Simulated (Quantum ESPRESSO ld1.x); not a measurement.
Species: Am+. Configuration: [Rn] 5f7 7s0.5 7p0.5 (fractional occupations, a model configuration). Method: Dirac Kohn-Sham, PBEsol, spin-unpolarised, spherical densities, point nucleus; open shells fill j = l - 1/2 first; computed with ld1.x of Quantum ESPRESSO 7.5.

Radial electron density D(r) = 4 pi r^2 rho(r):

```
   r/bohr * D(r) (the largest magnitude, 185, reaches the edge; | marks zero)
 0.002321 |                     *
 0.002745 |                        *
 0.003222 |                            *
 0.003811 |                                *
 0.004472 |                                    *
  0.00529 |                                       *
 0.006208 |                                          *
 0.007344 |                                           *
 0.008618 |                                            *
  0.01019 |                                           *
  0.01206 |                                         *
  0.01415 |                                       *
  0.01674 |                                      *
  0.01965 |                                       *
  0.02324 |                                          *
  0.02727 |                                              *
  0.03226 |                                                   *
  0.03786 |                                                      *
  0.04479 |                                                     *
  0.05298 |                                                 *
  0.06217 |                                             *
  0.07354 |                                            *
   0.0863 |                                               *
   0.1021 |                                                    *
   0.1198 |                                                     *
   0.1417 |                                              *
   0.1663 |                                     *
   0.1967 |                                 *
   0.2327 |                                    *
   0.2731 |                                       *
   0.3231 |                                   *
   0.3791 |                          *
   0.4485 |                 *
   0.5263 |             *
   0.6226 |            *
   0.7306 |           *
   0.8643 |        *
    1.022 |      *
      1.2 |    *
    1.419 |   *
    1.665 |  *
     1.97 | *
    2.312 |*
    2.735 *
     3.21 *
    3.797 *
    4.491 *
     5.27 *
    6.235 *
    7.316 *
    8.655 *
    10.16 *
    12.01 *
```

D(r) has 4 maxima, at r = 0.00828, 0.0400, 0.112, 0.278 bohr, and minima at 0.0173, 0.0707, 0.198 bohr, inside which lie 2.09, 10.85, 30.18 electrons.

Time and hardware: the calculation behind this needed 1 s of wall time on one thread (processor not recorded).
